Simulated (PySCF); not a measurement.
Point groups of optimised structures. Method used: PBE0/def2-SVPD in PySCF (dipole) on a GFN2-xTB geometry, gas phase. The symmetry is that of the one conformer found, every atom within 0.08 Å of its image; none is proved a minimum here.

Question: `[CH3:1][NH:2][C:3](=[O:4])[C:5]([F:6])([F:7])[F:8]` with C1–N2–C3–O4 0°, H–C1–N2–C3 0° (nearest H): symmetry, top, dipole?

Answer: Cs; asymmetric top; symmetry number 1; 2 operations, which sort the 12 atoms into 10 sets; dipole 4.19 D, in the ab plane, which is the mirror; A, B, C = 3528, 1484, 1287 MHz; heavy atoms equivalent by symmetry: F6/F7.

Question: Point group, rotor type and polarity of `[CH2:1]=[CH:2][C:3](=[O:4])[O:5][SiH2:6][SiH3:7]` with C1–C2–C3–O4 1°, C2–C3–O5–Si6 180°, C3–O5–Si6–Si7 0°?

Answer: Cs; asymmetric top; symmetry number 1; 2 operations, which sort the 15 atoms into 13 sets; dipole 1.98 D, in the ab plane, which is the mirror.

Question: What symmetry has `[SiH3:1][c:2]1[n:3][n:4][s:5][c:6]1[SiH3:7]` with H–Si1–C2–N3 0° (nearest H), H–Si7–C6–S5 -59° (nearest H)?

Answer: Cs; asymmetric top; symmetry number 1; 2 operations, which sort the 13 atoms into 11 sets; dipole 3.29 D, in the ab plane, which is the mirror; A, B, C = 1760, 1448, 809.1 MHz; heavy atoms equivalent by symmetry: none.

Time and hardware: 3 timed runs behind this (TDDFT PBE0/def2-SVPD; inputs of 12 to 15 atoms) took 27 to 34 s of wall time each, on one thread of Arm Neoverse V1 or Arm Neoverse V2. The hosts were shared with other jobs.
